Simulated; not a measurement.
Series: fullerene cages with the fewest fused pentagons. Isolated molecules, 0 K electronic values unless said otherwise. Each species was relaxed from one start; no search for lower structures was made at this level. Strings in code marks are SMILES.

The vertical electron affinity (Delta-SCF) from two functionals at the same geometries (GFN2-xTB), both: PBE-D3(BJ)/def2-SVP and B3LYP-D3(BJ)/def2-SVP. B3LYP has the VWN-RPA correlation part, as in Gaussian.

```json
[
 {"species": "C32 fullerene with 15 fused pentagon pairs (ring spiral 1 2 3 5 7 9 10 12 14 16 17 18) `c12c3c4c5c1c1c6c2c2c3c3c7c8c9c%10c%11c%12c%13c%10c%10c9c3c4c%10c5c%13c1c%12c6c(c%118)c27`", "PBE-D3(BJ)/def2-SVP (eV)": "2.53", "B3LYP-D3(BJ)/def2-SVP (eV)": "2.58"},
 {"species": "C40 fullerene with 10 fused pentagon pairs (ring spiral 1 2 4 7 9 11 13 15 17 19 20 22)", "PBE-D3(BJ)/def2-SVP (eV)": "2.77", "B3LYP-D3(BJ)/def2-SVP (eV)": "2.68"},
 {"species": "C44 fullerene with 8 fused pentagon pairs (ring spiral 1 2 4 7 9 12 13 16 18 21 23 24)", "PBE-D3(BJ)/def2-SVP (eV)": "3.09", "B3LYP-D3(BJ)/def2-SVP (eV)": "3.02"}
]
```

Over these rows, drawn at random from the members with no instability flagged (it was tested for open shells, ions and some series alone), PBE minus B3LYP-D3(BJ): mean +0.04 eV, from -0.05 eV to +0.09 eV.
